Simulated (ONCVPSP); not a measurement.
# Plane-wave convergence, ONCV potential for uranium

uranium (U), optimised norm-conserving Vanderbilt (ONCV), made with ONCVPSP 4.0.1 (revPBE, scalar-relativistic). Core [Xe] 4f14, reference 5d10 5f3 6s2 6p6 6d1.5 7s1.5. Waves: 6s+7s: rc 2.35 bohr, ncon 4, nbas 7, qcut 4.6 1/bohr, 2 projectors; 6p: rc 2.35 bohr, ncon 5, nbas 10, qcut 6.2 1/bohr, 1 projector; 5d+6d: rc 1.45 bohr, ncon 3, nbas 8, qcut 9.3 1/bohr, 2 projectors; 5f: rc 1.65 bohr, ncon 3, nbas 8, qcut 9.4 1/bohr, 2 projectors, debl 1.5 Ha. Local part: polynomial inside 1.10 bohr (lpopt 2, dvloc0 2 Ha). Core correction: Teter function, fcfact 2.5, rcfact 1.3.

For each optimised wave give the share of its norm inside rc, the residual kinetic energy above qcut (Ha) and the cutoffs (Ha) for errors of 10, 1, 0.1 and 0.01 mHa per electron.

```
         wave  norm inside rc  residual KE  10 mHa  1 mHa  0.1 mHa  0.01 mHa
           6s           0.956      6.0e-05     6.2    8.4     10.2      21.6
           7s           0.072      7.2e-05     4.8    8.1     10.5      23.3
           6p           0.824      2.2e-06     9.8   13.2     15.7      17.7
           5d           0.953      2.9e-05    31.3   36.5     41.2      77.3
           6d           0.041      1.0e-05    25.7   33.0     38.6      44.0
           5f           0.678      8.9e-06    30.3   35.9     40.0      44.5
f projector 2           0.171      2.3e-05    31.1   37.0     41.6      51.9
```

The occupied waves need 37 Ha and 41 Ha for 1 and 0.1 mHa. Note: no bound ghost flagged; GHOST(+) flagged for s at 0.99 eV, p at 9.5 eV.

The ONCVPSP run behind this needed 6.8 s of wall time on one thread (processor not recorded).
